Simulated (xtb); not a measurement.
C₃H₉LaN₆, SMILES C1=[NH]->[La]23([NH]1)([NH]C=[NH]->2)[NH]C=[NH]->3. All values are semi-empirical tight-binding results from xtb (GFN2-xTB unless named), good for trends rather than for accurate numbers. Geometry: GFN2-xTB. The isomer is the one that the SMILES or the coordinates give; other isomers of the formula were not compared. Other conformers were not sampled.

Optimised geometry:

```xyz
19

La    -0.0008     0.0010     0.0008
C      2.7769     0.8867     0.0021
N      2.3636    -0.0068    -0.8652
N      1.9216     1.3776     0.8677
H      3.8246     1.2199     0.0034
H      3.0925    -0.3304    -1.4943
H      2.3289     2.0617     1.4984
C     -0.7914    -2.2994     1.6082
N     -0.3886    -2.4592     0.3697
N     -0.8362    -1.0888     2.1122
H     -1.0881    -3.1672     2.2143
H     -0.3865    -3.4282     0.0649
H     -1.1596    -1.0609     3.0748
C     -1.9815     1.4089    -1.6123
N     -1.7456     1.7789    -0.3757
N     -1.3139     0.3960    -2.1124
H     -2.7280     1.9396    -2.2203
H     -2.3068     2.5700    -0.0740
H     -1.5617     0.1803    -3.0735
```

For metal compounds this method's bond lengths and energies can be far off.

Task: Estimate the properties. (An estimate is asked for; the answer gives what the named calculation found.)

Result: 
```json
{
 "point_group_as_xtb_finds_it": "D3h",
 "orbital_gap": "1.83 eV",
 "zero_point_energy": "85.1 kcal/mol",
 "G − E(el) at 298.15 K (modified RRHO)": "59.5 kcal/mol"
}
```

Computed atomic charges and the Wiberg bond orders between heavy atoms:
charges (e) La1 0.73, C2 0.15, N3 -0.36, N4 -0.36, H5 0.01, H6 0.15, H7 0.15, C8 0.15, N9 -0.36, N10 -0.36, H11 0.01, H12 0.15, H13 0.15, C14 0.15, N15 -0.36, N16 -0.36, H17 0.01, H18 0.15, H19 0.15. Bond orders La1–N3 0.38, C2–N3 1.49, La1–N4 0.38, C2–N4 1.49, La1–N9 0.38, C8–N9 1.49, La1–N10 0.38, C8–N10 1.49, La1–N15 0.38, C14–N15 1.49, La1–N16 0.38, C14–N16 1.49.
